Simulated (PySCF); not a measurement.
# Electron correlation in Fe (iron, neutral)

[Ar] 3d6 4s1 4p1, one real determinant (an excited configuration). Calculation: PySCF 2.14, in x2c-TZVPPall; the spin-free X2C one-electron Hamiltonian (Gaussian nucleus). Frozen: [Ar]; 8 electrons correlated.

| level | correlation energy (mhartree) |
| --- | --- |
| CCSD | -154.47 |
| (T) | -4.11 |
| CCSD(T) | -158.58 |

Diagnostics: T1 = 0.013, D1 = 0.0329, largest double amplitude 0.053.

The real determinant used has ⟨L²⟩ near 8 against 12 for a pure F term, so it mixes terms.

Cost of the coupled-cluster step: of the order of 5 core-seconds, for 8 correlated electrons.

Iterations:

```
CC2 = 0
CCSD nocc = (np.int64(7), np.int64(1)), nmo = (55, 55)
frozen orbitals [[0, 1, 2, 3, 4, 5, 6, 7, 8], [0, 1, 2, 3, 4, 5, 6, 7, 8]]
max_cycle = 100
direct = 0
conv_tol = 1e-08
conv_tol_normt = 1e-06
diis_space = 8
diis_start_cycle = 0
Init t2, MP2 energy = -0.149012863306244
Init E_corr(UCCSD) = -0.149012863318081
cycle = 1  E_corr(UCCSD) = -0.150755455681142  dE = -0.00174259236  norm(t1,t2) = 0.0421945
cycle = 2  E_corr(UCCSD) = -0.152829255032099  dE = -0.00207379935  norm(t1,t2) = 0.0171119
cycle = 3  E_corr(UCCSD) = -0.153561667135128  dE = -0.000732412103  norm(t1,t2) = 0.0103959
cycle = 4  E_corr(UCCSD) = -0.154007247103105  dE = -0.000445579968  norm(t1,t2) = 0.00615752
cycle = 5  E_corr(UCCSD) = -0.154221625328085  dE = -0.000214378225  norm(t1,t2) = 0.00495521
cycle = 6  E_corr(UCCSD) = -0.154369238302933  dE = -0.000147612975  norm(t1,t2) = 0.00295408
cycle = 7  E_corr(UCCSD) = -0.154470458181837  dE = -0.000101219879  norm(t1,t2) = 0.00167058
cycle = 8  E_corr(UCCSD) = -0.154462767221784  dE = 7.69096005e-06  norm(t1,t2) = 0.00070521
cycle = 9  E_corr(UCCSD) = -0.154462788490551  dE = -2.12687671e-08  norm(t1,t2) = 0.000216898
cycle = 10  E_corr(UCCSD) = -0.154464918537071  dE = -2.13004652e-06  norm(t1,t2) = 8.62268e-05
cycle = 11  E_corr(UCCSD) = -0.154465343363251  dE = -4.24826181e-07  norm(t1,t2) = 2.84717e-05
cycle = 12  E_corr(UCCSD) = -0.154465190376225  dE = 1.52987026e-07  norm(t1,t2) = 1.0748e-05
cycle = 13  E_corr(UCCSD) = -0.154465230714067  dE = -4.03378423e-08  norm(t1,t2) = 3.13387e-06
cycle = 14  E_corr(UCCSD) = -0.154465262792879  dE = -3.20788118e-08  norm(t1,t2) = 1.06919e-06
cycle = 15  E_corr(UCCSD) = -0.154465270954743  dE = -8.16186335e-09  norm(t1,t2) = 4.28938e-07
UCCSD converged
E(UCCSD) = -1271.437939078005  E_corr = -0.1544652709547426
UCCSD(T) correction = -0.00411118364178367
```

The basis was made for the ground configuration and has no added diffuse functions, which can raise the energy of the promoted electron.

The reference is one real determinant that mixes LS terms of this configuration.
